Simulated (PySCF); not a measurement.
Job file and geometry (Å, from GFN2-xTB) of an NMR shielding run on SMILES BrB(CC=C)C(C)(C)C, C7H14BBr, GIAO PBE0/pcSseg-1 NMR shielding, non-relativistic, gas phase in PySCF; density fitting, a coarse starting grid and PySCF grid level 2 are the driver's defaults:

```
$ OMP_NUM_THREADS=1 python probes_run.py task.json out

{"job": {"kind": "nmr", "xc": "PBE0", "basis": "pcSseg-1"}, "charge": 0, "multiplicity": 1}
C      3.857375    -0.134884    -0.029110
C      2.784792    -0.053952    -0.793211
C      1.470205     0.516419    -0.353170
B      0.264570    -0.508457    -0.277200
Br     0.560376    -2.318842    -0.688272
C     -1.215850    -0.065268     0.149621
C     -1.639972    -0.842136     1.413016
C     -2.210640    -0.410704    -0.977139
C     -1.343246     1.435085     0.450243
H      3.862959     0.232006     0.985199
H      4.776076    -0.570588    -0.381776
H      2.811246    -0.435222    -1.806433
H      1.596884     0.992040     0.626007
H      1.197605     1.332090    -1.034295
H     -0.965595    -0.629596     2.241691
H     -2.646326    -0.550625     1.708879
H     -1.636388    -1.915583     1.234244
H     -1.961660     0.128762    -1.889997
H     -3.220168    -0.130713    -0.681081
H     -2.203753    -1.476799    -1.194917
H     -2.368423     1.676768     0.724788
H     -0.696034     1.724276     1.275298
H     -1.078786     2.032906    -0.419371
```

Task: What does the program print?

Result: 
```
coarse grid: 83384 points
cycle   1  E = -2873.1369329357  dE = -3.591e-01  |g| = 8.445e-01  |ddm| = 4.276e+00
cycle   2  E = -2873.1316864121  dE =  5.247e-03  |g| = 6.418e-01  |ddm| = 9.479e-01
cycle   3  E = -2873.2088717671  dE = -7.719e-02  |g| = 1.455e-01  |ddm| = 6.291e-01
cycle   4  E = -2873.2140262520  dE = -5.154e-03  |g| = 3.624e-02  |ddm| = 1.796e-01
cycle   5  E = -2873.2143507778  dE = -3.245e-04  |g| = 1.062e-02  |ddm| = 4.683e-02
cycle   6  E = -2873.2143770112  dE = -2.623e-05  |g| = 1.455e-03  |ddm| = 1.073e-02
cycle   7  E = -2873.2143773563  dE = -3.450e-07  |g| = 7.493e-04  |ddm| = 2.009e-03
final grid: 177952 points
cycle   8  E = -2873.2145231037  dE =  2.997e-08  |g| = 1.090e-03  |ddm| = 3.698e-03
cycle   9  E = -2873.2145227073  dE =  3.965e-07  |g| = 1.668e-03  |ddm| = 2.121e-03
cycle  10  E = -2873.2145234017  dE = -6.944e-07  |g| = 1.641e-04  |ddm| = 1.268e-03
cycle  11  E = -2873.2145234090  dE = -7.236e-09  |g| = 1.589e-05  |ddm| = 1.671e-04
cycle  12  E = -2873.2145234090  dE = -5.366e-11  |g| = 5.995e-06  |ddm| = 2.149e-05
converged SCF energy = -2873.2145234090

GIAO shielding tensors (ppm)
atom      isotropic    diamagn.    paramagn.     s11        s22        s33       span
  0 C       66.361     252.554    -186.193    -44.448     87.567    155.965    200.412
  1 C       39.853     255.644    -215.792    -85.560     42.542    162.577    248.137
  2 C      146.658     253.075    -106.418    129.995    147.212    162.766     32.772
  3 B       12.124     189.302    -177.178    -47.759     -6.165     90.296    138.055
  4 Br    2140.736    3127.204    -986.467   1464.116   2125.485   2832.608   1368.492
  5 C      153.149     246.328     -93.179    134.949    160.426    164.072     29.123
  6 C      156.276     248.315     -92.039    133.388    152.496    182.945     49.558
  7 C      156.097     247.787     -91.690    132.570    152.585    183.135     50.566
  8 C      157.704     249.251     -91.547    142.041    147.891    183.179     41.137
  9 H       26.525      31.480      -4.955     22.837     25.588     31.149      8.312
 10 H       26.423      26.998      -0.575     23.070     25.370     30.828      7.758
 11 H       25.299      30.436      -5.137     22.157     24.440     29.301      7.144
 12 H       29.311      34.435      -5.124     24.695     31.352     31.887      7.192
 13 H       29.038      32.717      -3.678     24.122     30.166     32.827      8.705
 14 H       30.807      31.707      -0.900     27.176     28.118     37.127      9.952
 15 H       30.943      31.657      -0.714     27.255     28.487     37.089      9.834
 16 H       30.105      31.749      -1.643     24.701     31.060     34.555      9.855
 17 H       30.779      31.183      -0.404     27.305     27.883     37.149      9.844
 18 H       30.925      31.354      -0.429     27.180     28.551     37.045      9.865
 19 H       30.041      31.486      -1.445     24.530     31.064     34.528      9.998
 20 H       30.879      32.239      -1.361     26.889     28.981     36.766      9.877
 21 H       30.416      32.878      -2.462     26.350     28.736     36.162      9.813
 22 H       30.427      32.702      -2.275     26.526     28.708     36.046      9.520
```

Relativistic effects, spin–orbit coupling among them, are left out; they matter for Br and for the light atoms bonded to it.

Size and cost of the density-fitted run: 247 basis functions, 66 s wall time on 1 thread of an Arm Neoverse V2, shared host; peak memory 1.1 GiB.
